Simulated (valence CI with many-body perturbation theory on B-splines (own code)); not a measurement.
**E1 line list for Bh²⁵⁺**

Computed by configuration interaction combined with many-body perturbation theory (CI+MBPT): four valence electrons over a frozen Dirac-Fock core [Xe] 4f14 5d10, radial functions for each j: 7 s, 7 p, 7 d, 7 f, 4 g, 2 h, with the one-electron correlation potential Σ1, the two-electron term Σ2, the three-electron term Σ3, Breit, model QED; selected CI, second order for the rest, scaled by the run's own slope (own B-spline code, finite nucleus).

No measured spectrum was set against this ion. As an estimate, terms of the open shell hold to a few per cent of their energy, and close levels can change places; configurations with another count of f electrons can be misplaced by thousands of cm⁻¹. The start configuration was taken from a lighter ion of the sequence.

Lines 101 to 150 of 537 in falling wavelength, among levels below 301950 cm⁻¹, chosen from the strongest by gf and those to the six lowest levels. Wavelengths and rates use the calculated energies, so an error of 2000 cm⁻¹ moves a line at 1544 Å by 3.1 % and its rate by three times that or more. Electric multipoles are in the length gauge, E1 and E2 with the static RPA response of the core. Weak lines are less certain than strong ones. Lines between different terms over intervals too small for the method are left out, as are lines whose strength nearly cancels. Where a level lies close to another of its J and parity, the split of strength between their lines is uncertain. The highest levels of a list are the least certain.

Levels are named by their leading jj configuration (3d3/2^4 stands for four electrons in 3d with j = 3/2), which in mixed levels can hold well under half, so a name can repeat and another be missing. Letters in brackets count levels of one name in rising energy.

| λ vac (Å) | Upper | Lower | A (s⁻¹) | S (a.u.) |
| --- | --- | --- | --- | --- |
| 1544 | (5f5/2 5f7/2^3) J=5 [c] | (5f7/2^3 6s) J=5 [a] | 6.91e+04 | 1.38e-03 |
| 1536 | (5f5/2 5f7/2^3) J=4 [c] | (5f5/2 5f7/2^2 6s) J=4 [f] | 3.64e+04 | 5.86e-04 |
| 1528 | (5f5/2^2 5f7/2^2) J=4 [d] | (5f5/2 5f7/2^2 6s) J=3 [a] | 2.46e+04 | 3.89e-04 |
| 1525 | (5f5/2^2 5f7/2^2) J=5 [f] | (5f5/2 5f7/2^2 6s) J=5 [d] | 1.74e+04 | 3.34e-04 |
| 1523 | (5f5/2^2 5f7/2^2) J=2 [g] | (5f5/2 5f7/2^2 6s) J=3 [e] | 4.19e+04 | 3.65e-04 |
| 1515 | (5f7/2^3 6s) J=2 | (5f7/2^2 6s^2) J=2 | 1.36e+05 | 1.16e-03 |
| 1506 | (5f5/2^2 5f7/2^2) J=6 [e] | (5f5/2 5f7/2^2 6s) J=5 [d] | 1.09e+05 | 2.40e-03 |
| 1504 | (5f5/2^2 5f7/2^2) J=5 [e] | (5f5/2 5f7/2^2 6s) J=5 [b] | 2.90e+04 | 5.35e-04 |
| 1501 | (5f5/2^2 5f7/2^2) J=3 [b] | (5f5/2^2 5f7/2 6s) J=3 [d] | 9.40e+04 | 1.10e-03 |
| 1499 | (5f5/2^2 5f7/2^2) J=8 [a] | (5f5/2^2 5f7/2 6s) J=7 [b] | 1.74e+04 | 4.91e-04 |
| 1497 | (5f5/2^2 5f7/2^2) J=5 [d] | (5f5/2 5f7/2^2 6s) J=4 [c] | 1.67e+04 | 3.04e-04 |
| 1492 | (5f5/2 5f7/2^3) J=4 [c] | (5f5/2 5f7/2^2 6s) J=3 [d] | 3.36e+04 | 4.96e-04 |
| 1479 | (5f5/2^2 5f7/2^2) J=3 [f] | (5f5/2 5f7/2^2 6s) J=2 [c] | 3.00e+04 | 3.35e-04 |
| 1478 | (5f5/2^2 5f7/2^2) J=5 [a] | (5f5/2^2 5f7/2 6s) J=6 [c] | 3.37e+04 | 5.90e-04 |
| 1475 | (5f5/2 5f7/2^2 6s) J=2 [c] | (5f5/2 5f7/2 6s^2) J=1 | 3.84e+04 | 3.04e-04 |
| 1470 | (5f5/2^2 5f7/2^2) J=2 [f] | (5f5/2 5f7/2^2 6s) J=1 [c] | 1.16e+05 | 9.09e-04 |
| 1463 | (5f5/2^2 5f7/2^2) J=4 [c] | (5f5/2 5f7/2^2 6s) J=4 [a] | 4.18e+04 | 5.80e-04 |
| 1462 | (5f5/2^3 5f7/2) J=6 [b] | (5f5/2^2 5f7/2 6s) J=5 [c] | 2.25e+04 | 4.50e-04 |
| 1462 | (5f5/2^2 5f7/2^2) J=2 [f] | (5f5/2 5f7/2^2 6s) J=3 [c] | 6.35e+04 | 4.90e-04 |
| 1451 | (5f5/2^3 5f7/2) J=5 [b] | (5f5/2^2 5f7/2 6s) J=4 [a] | 3.29e+04 | 5.45e-04 |
| 1444 | (5f5/2^2 5f7/2 6s) J=4 [d] | (5f5/2 5f7/2 6s^2) J=5 | 2.62e+04 | 3.51e-04 |
| 1419 | (5f5/2 5f7/2^2 6s) J=4 [a] | (5f5/2 5f7/2 6s^2) J=3 | 3.07e+04 | 3.89e-04 |
| 1418 | (5f5/2 5f7/2^2 6s) J=3 [d] | (5f7/2^2 6s^2) J=4 | 3.65e+04 | 3.59e-04 |
| 1418 | (5f5/2 5f7/2^3) J=3 [d] | (5f5/2 5f7/2^2 6s) J=2 [e] | 6.85e+04 | 6.75e-04 |
| 1414 | (5f5/2^2 5f7/2^2) J=7 [b] | (5f5/2 5f7/2^2 6s) J=6 [a] | 1.45e+04 | 3.04e-04 |
| 1401 | (5f5/2 5f7/2^3) J=5 [a] | (5f5/2 5f7/2^2 6s) J=5 [d] | 3.01e+04 | 4.50e-04 |
| 1401 | (5f5/2^2 5f7/2^2) J=6 [f] | (5f7/2^3 6s) J=6 | 3.47e+04 | 6.12e-04 |
| 1398 | (5f7/2^3 6s) J=3 [a] | (5f7/2^2 6s^2) J=2 | 8.71e+04 | 8.23e-04 |
| 1397 | (5f5/2 5f7/2^3) J=5 [d] | (5f7/2^3 6s) J=5 [b] | 9.90e+04 | 1.47e-03 |
| 1393 | (5f5/2^2 5f7/2^2) J=3 [f] | (5f5/2 5f7/2^2 6s) J=2 [b] | 3.17e+04 | 2.96e-04 |
| 1389 | (5f5/2^2 5f7/2 6s) J=1 [a] | (5f5/2^2 6s^2) J=2 | 4.73e+04 | 1.88e-04 |
| 1388 | (5f5/2^2 5f7/2 6s) J=4 [a] | (5f5/2^2 6s^2) J=4 | 1.00e+04 | 1.19e-04 |
| 1385 | (5f5/2^2 5f7/2^2) J=4 [f] | (5f5/2^2 5f7/2 6s) J=3 [e] | 5.29e+04 | 6.24e-04 |
| 1384 | (5f5/2^2 5f7/2^2) J=6 [e] | (5f5/2 5f7/2^2 6s) J=7 [c] | 2.91e+04 | 4.96e-04 |
| 1381 | (5f5/2^2 5f7/2^2) J=5 [d] | (5f5/2 5f7/2^2 6s) J=6 [b] | 3.86e+04 | 5.51e-04 |
| 1377 | (5f5/2 5f7/2^3) J=4 [a] | (5f5/2 5f7/2^2 6s) J=4 [d] | 4.40e+04 | 5.10e-04 |
| 1370 | (5f5/2^2 5f7/2^2) J=4 [e] | (5f5/2 5f7/2^2 6s) J=3 [a] | 4.90e+04 | 5.59e-04 |
| 1369 | (5f5/2 5f7/2^3) J=4 [c] | (5f5/2 5f7/2^2 6s) J=5 [e] | 3.92e+04 | 4.47e-04 |
| 1368 | (5f5/2 5f7/2^2 6s) J=2 [b] | (5f5/2 5f7/2 6s^2) J=2 | 9.30e+04 | 5.88e-04 |
| 1366 | (5f5/2 5f7/2^3) J=9 | (5f5/2 5f7/2^2 6s) J=9 | 1.43e+04 | 3.43e-04 |
| 1366 | (5f5/2 5f7/2^3) J=6 [a] | (5f5/2 5f7/2^2 6s) J=5 [d] | 2.41e+04 | 3.93e-04 |
| 1360 | (5f7/2^4) J=2 | (5f5/2 5f7/2^2 6s) J=2 [e] | 4.63e+04 | 2.87e-04 |
| 1357 | (5f5/2^2 5f7/2 6s) J=2 [b] | (5f5/2^2 6s^2) J=2 | 6.14e+04 | 3.78e-04 |
| 1353 | (5f5/2^2 5f7/2^2) J=4 [d] | (5f5/2 5f7/2^2 6s) J=5 [a] | 3.49e+04 | 3.84e-04 |
| 1346 | (5f5/2^2 5f7/2^2) J=4 [g] | (5f5/2 5f7/2^2 6s) J=3 [e] | 5.66e+04 | 6.13e-04 |
| 1340 | (5f5/2 5f7/2^3) J=8 [b] | (5f7/2^3 6s) J=7 | 1.64e+05 | 3.30e-03 |
| 1339 | (5f5/2 5f7/2^3) J=2 [c] | (5f7/2^3 6s) J=3 [a] | 8.42e+04 | 4.99e-04 |
| 1337 | (5f5/2 5f7/2^3) J=3 [a] | (5f5/2^2 5f7/2 6s) J=3 [e] | 5.53e+04 | 4.57e-04 |
| 1332 | (5f5/2^2 5f7/2^2) J=8 [c] | (5f5/2 5f7/2^2 6s) J=7 [b] | 1.62e+05 | 3.21e-03 |
| 1327 | (5f5/2 5f7/2^3) J=2 [a] | (5f5/2 5f7/2^2 6s) J=2 [b] | 5.59e+04 | 3.22e-04 |

Cost: the run behind this took 8.8 min on one thread of Intel Xeon at 2.3 GHz. The host was shared with other jobs.
